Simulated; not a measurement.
Polarisability of the bohrium ion Bh2+, [Rn] 5f14 6d4 7s1, at imaginary frequency. Calculated with a radial shooting solver on a logarithmic mesh with Libxc functionals: scalar-relativistic Kohn-Sham, exchange-only LDA, spin-polarised, spherical densities, finite nucleus; open shells are filled with parallel spins first (spin-orbit coupling, left out, can overturn this in heavy ions); Fermi nuclear charge, rms radius 5.97 fm (estimated from 0.836 A^(1/3) + 0.57 fm). Response by self-consistent Sternheimer equations with the Hartree and adiabatic exchange-only LDA kernel, the relativistic mass of each level held fixed and spin-orbit coupling left out.

w (hartree)  alpha1(iw) (bohr^3)
0.00266                    20.26
0.0143                     20.24
0.0360                     20.12
0.0697                     19.76
0.118                      18.92
0.186                      17.34
0.280                      14.96
0.413                      12.05
0.605                      9.081
0.892                      6.424
1.35                       4.240
2.12                       2.553
3.59                       1.336
6.94                      0.5412
17.5                      0.1254

Static values: alpha1 = 20.26 bohr^3 (3.002 angstrom^3; uncoupled 34.45). C6 = 176.6, triple-dipole C9 = 2400 atomic units. One-pole (London) frequency 4 C6 / (3 alpha1^2) = 0.574 hartree, against 0.807 for minus the highest occupied eigenvalue.

Time and hardware: the calculation behind this took 2.1 s of wall time on one thread (processor not recorded).
